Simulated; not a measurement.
Results of a calculation; reference values are marked as such.
Excited configurations of Bk2+: one electron is placed in a higher orbital outside [Rn] 5f8. The ground configuration is [Rn] 5f9. Code: a radial shooting solver on a logarithmic mesh with Libxc functionals. Model: scalar-relativistic Kohn-Sham, PBE, spin-polarised, spherical densities, finite nucleus; open shells are filled with parallel spins first (spin-orbit coupling, left out, can overturn this in heavy ions); Fermi nuclear charge, rms radius 5.82 fm (estimated from 0.836 A^(1/3) + 0.57 fm). Excitation = E - E(ground); binding = E(ion) - E, where the ion is the core of charge +3; n* = 3/sqrt(2 binding) in atomic units, and the quantum defect is n - n*.

| outer orbital | excitation (eV) | binding (eV) | n* | quantum defect |
|---|---|---|---|---|
| 6d | 3.341 | 19.378 | 2.514 | 3.486 |
| 6f | 14.706 | 8.012 | 3.909 | 2.091 |
| 7s | 2.100 | 20.619 | 2.437 | 4.563 |
| 7p | 7.953 | 14.766 | 2.880 | 4.120 |
| 7d | 13.275 | 9.444 | 3.601 | 3.399 |
| 7f | 17.354 | 5.365 | 4.777 | 2.223 |

The Delta-SCF ionisation energy is 22.719 eV (NIST Atomic Spectra Database: 21.6 eV, semi-empirical). Self-interaction in the functional shifts the binding energies and quantum defects, so they are the method's values and not measured ones. Open shells are spherical and high-spin; term and fine-structure splittings are not resolved. Spin-orbit splitting is averaged out at the scalar-relativistic level.

Timing: 8 timed runs behind this took 0.44 to 0.54 s of wall time each (median 0.47 s), on one thread (processor not recorded).
